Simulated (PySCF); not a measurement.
# ECD: `CC[C@@H]1[SiH2][SiH2][C@H]1F`, C$_{4}$H$_{11}$FSi$_{2}$

Cartesian coordinates in Å; atom numbers follow the order of the lines, from 1:
```xyz
18

C     2.4711    0.0544   -0.3499
C     1.2297   -0.6017    0.2396
C    -0.0173   -0.2798   -0.5737
Si   -0.6339    1.5512   -0.6373
Si   -2.6410    0.3858   -0.4331
C    -1.2965   -0.9681   -0.0579
F    -1.4946   -2.2031   -0.6637
H     2.3395    1.1344   -0.3966
H     3.3477   -0.1621    0.2567
H     2.6538   -0.3115   -1.3581
H     1.0896   -0.2534    1.2674
H     1.3735   -1.6862    0.2749
H     0.1437   -0.6386   -1.5962
H    -0.2039    2.2688   -1.8419
H    -0.1597    2.3287    0.5150
H    -3.5780    0.5485    0.6835
H    -3.4224    0.0294   -1.6179
H    -1.2102   -1.1904    1.0126
```

Computed, not measured: TDDFT wB97X-D/def2-SVPD circular dichroism and optical rotation, one conformer, gas phase (PySCF 2.14.0). Geometry: GFN2-xTB.

The molecule is flexible and this is one conformer; a measurement averages over conformers.

Q: Assign R or S to each stereocentre.

A: C3 S, C6 R.

Q: List the lowest 16 singlet excitations with oscillator and rotatory strengths.

A: Rotatory strengths R in 10⁻⁴⁰ esu² cm², velocity form and length form (origin at the centre of mass); f in length form.
| state | E (eV) | λ (nm) | f | R (velocity) | R (length) | main |
| --- | --- | --- | --- | --- | --- | --- |
| 1 | 6.13 | 202 | 0.010 | +3.1 | +1.9 | HOMO→LUMO 0.79, HOMO→LUMO+1 0.16 |
| 2 | 6.36 | 195 | 0.009 | +3.5 | +3.0 | HOMO−1→LUMO 0.83, HOMO−1→LUMO+1 0.12 |
| 3 | 6.68 | 185 | 0.034 | -3.8 | -3.7 | HOMO−1→LUMO+1 0.46, HOMO→LUMO+2 0.29 |
| 4 | 6.88 | 180 | 0.097 | +4.0 | +3.9 | HOMO→LUMO+1 0.57, HOMO→LUMO+2 0.13 |
| 5 | 6.99 | 177 | 0.185 | -35.3 | -35.8 | HOMO→LUMO+2 0.39, HOMO−1→LUMO+1 0.20 |
| 6 | 7.20 | 172 | 0.058 | +77.8 | +75.4 | HOMO−1→LUMO+2 0.69 |
| 7 | 7.30 | 170 | 0.026 | +24.0 | +21.9 | HOMO−2→LUMO 0.81, HOMO−2→LUMO+1 0.10 |
| 8 | 7.54 | 165 | 0.009 | +2.9 | +3.0 | HOMO→LUMO+3 0.73, HOMO−1→LUMO+3 0.12 |
| 9 | 7.69 | 161 | 0.005 | -18.3 | -18.0 | HOMO−2→LUMO+1 0.40, HOMO−1→LUMO+3 0.35 |
| 10 | 7.83 | 158 | 0.028 | -21.9 | -21.5 | HOMO−2→LUMO+1 0.35, HOMO−1→LUMO+3 0.32 |
| 11 | 8.06 | 154 | 0.059 | -40.8 | -39.7 | HOMO−2→LUMO+2 0.71, HOMO−2→LUMO+3 0.10 |
| 12 | 8.30 | 149 | 0.002 | -15.3 | -13.9 | HOMO−3→LUMO 0.28, HOMO→LUMO+4 0.11 |
| 13 | 8.35 | 149 | 0.031 | -55.3 | -54.4 | HOMO−3→LUMO 0.23, HOMO→LUMO+4 0.14 |
| 14 | 8.46 | 146 | 0.047 | +56.9 | +53.7 | HOMO−3→LUMO+1 0.33, HOMO−4→LUMO+1 0.16 |
| 15 | 8.50 | 146 | 0.046 | +39.6 | +38.5 | HOMO−3→LUMO+2 0.35, HOMO−3→LUMO 0.14 |
| 16 | 8.56 | 145 | 0.020 | +13.4 | +12.5 | HOMO→LUMO+5 0.51, HOMO−1→LUMO+5 0.11 |

Among the states computed, the strongest CD band (largest |R|) is state 6. The largest dissymmetry factor in size, g = 4R/(D+G), with D and G the electric and magnetic dipole strengths, is -0.075 for state 12 (velocity form, f = 0.003), among bands with |R| over 0.5. The mirror image has the same energies and oscillator strengths and all R with the opposite sign.

Cost: the PySCF run behind this (18 atoms in its input) needed 2.5 min of wall time on one thread of Arm Neoverse V1, with a peak memory of 1.1 GiB. The host was shared with other jobs, which can slow a run.
